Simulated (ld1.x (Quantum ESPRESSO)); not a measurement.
**molybdenum (Mo): ultrasoft pseudisation with PBEsol, fully relativistic reference atom.**

```
Element                 : Mo
Generator               : ld1.x (Quantum ESPRESSO) 7.5
Type                    : ultrasoft
Functional              : PBEsol
Relativity              : fully relativistic
Frozen core             : [Kr]
Valence charge          : 6
Reference configuration : 4d5 5s0 5p0 (charge +1)
Partial waves           : 5s (bound, empty): rcut 2.15, rcutus 2.60 bohr; 5s channel at -0.15 Ry: rcut 2.15, rcutus 2.60 bohr; 5p (bound, empty): rcut 2.55, rcutus 3.40 bohr; 5p channel at 0.05 Ry: rcut 2.55, rcutus 3.40 bohr; 4d (bound): rcut 2.00, rcutus 2.40 bohr; 4d channel at 1.4 Ry: rcut 2.00, rcutus 2.40 bohr; 4f channel at -0.1 Ry: rcut 2.55, rcutus 3.35 bohr; 4f channel at 1.85 Ry: rcut 2.55, rcutus 3.35 bohr
Local potential         : all-electron potential smoothed inside 2.55 bohr (lloc = -1)
Core correction         : none
Augmentation charge     : built from norm-conserving waves at rcut, not smoothed further
```

Open shells are filled in proportion to 2j + 1 (rel_dist='average').

Results:

```
Configuration tests                       : test run stopped at test 2 of 7 (negative rho)
Lowest eigenvalue of the overlap operator : 0.25 (d3/2 channel)
```

A Bessel basis up to 400 Ry misses an occupied level by 0.23 Ry, so cutoffs and ghosts were not judged.

Generation and tests took about 1.6 s on one core of a shared server CPU.
